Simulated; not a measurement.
Results at the PBE0-D4/def2-TZVP geometry: HOMO energy (ωB97M-V/def2-TZVPP) -7.69 eV; HOMO–LUMO gap (ωB97M-V/def2-TZVPP) 8.86 eV; HOMO–LUMO gap (PBE/def2-TZVPP) 3.37 eV.

Each molecule was computed in one conformer, which needn't be the lowest.

Which molecule gave them?
A. `C=C[Te][SiH2]C`
B. `C=C[Te]C=C`
C. `[SiH3][TeH]`
D. `C[SiH2][Te][SiH3]`

B. The others give `[SiH3][TeH]`: -8.63, 9.65, 3.98; `C=C[Te][SiH2]C`: -8.12, 9.37, 3.70; `C[SiH2][Te][SiH3]`: -8.47, 9.58, 4.07.

Wall times of runs on species here: PBE0-D4/def2-TZVP vibrational analysis (4 runs), 53 s to 3.7 min each. They ran on 2 to 4 threads of AMD EPYC 7R13 or Arm Neoverse V1 (where recorded), plus one NVIDIA H100 GPU for one of the runs. Some shared hosts and GPUs; development build.
